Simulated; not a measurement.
The numbers below are computed, except where a source is named.
Md II, 100 electrons, occupied as [Rn] 5f13 7s1. Level of theory: Dirac Kohn-Sham, PBEsol, spin-unpolarised, spherical densities, point nucleus; open shells are shared between the two j in proportion to 2j + 1; speed of light set to 171.295 atomic units (1.25 times the physical value, a model run) (a radial shooting solver on a logarithmic mesh with Libxc functionals).

Unscreened Slater integrals over Kohn-Sham orbitals (eV). Large and small components are both included.

| integral | value |
|---|---|
| F0(7s1/2,7s1/2) | 6.5608 |
| F0(7s1/2,5f7/2) | 8.3914 |
| G3(7s1/2,5f7/2) | 0.36583 |
| F0(7s1/2,5f5/2) | 8.4043 |
| G3(7s1/2,5f5/2) | 0.34960 |
| F0(7s1/2,6p3/2) | 8.0732 |
| G1(7s1/2,6p3/2) | 0.77979 |
| F0(5f7/2,5f7/2) | 23.529 |
| F2(5f7/2,5f7/2) | 11.550 |
| F4(5f7/2,5f7/2) | 7.5161 |
| F6(5f7/2,5f7/2) | 5.5127 |
| F0(5f7/2,5f5/2) | 23.789 |
| F2(5f7/2,5f5/2) | 11.691 |
| F4(5f7/2,5f5/2) | 7.6138 |
| G2(5f7/2,5f5/2) | 11.679 |
| G4(5f7/2,5f5/2) | 7.6069 |
| G6(5f7/2,5f5/2) | 5.5816 |
| F0(5f7/2,6p3/2) | 17.012 |
| F2(5f7/2,6p3/2) | 6.8873 |
| G2(5f7/2,6p3/2) | 4.0648 |
| G4(5f7/2,6p3/2) | 3.0295 |
| F0(5f5/2,5f5/2) | 24.057 |
| F2(5f5/2,5f5/2) | 11.842 |
| F4(5f5/2,5f5/2) | 7.7188 |
| F0(5f5/2,6p3/2) | 17.103 |
| F2(5f5/2,6p3/2) | 6.8260 |
| G2(5f5/2,6p3/2) | 3.9122 |
| G4(5f5/2,6p3/2) | 2.9343 |
| F0(6p3/2,6p3/2) | 14.604 |
| F2(6p3/2,6p3/2) | 7.9424 |

Run time: the run behind this needed 0.26 s of wall time on one thread (processor not recorded).
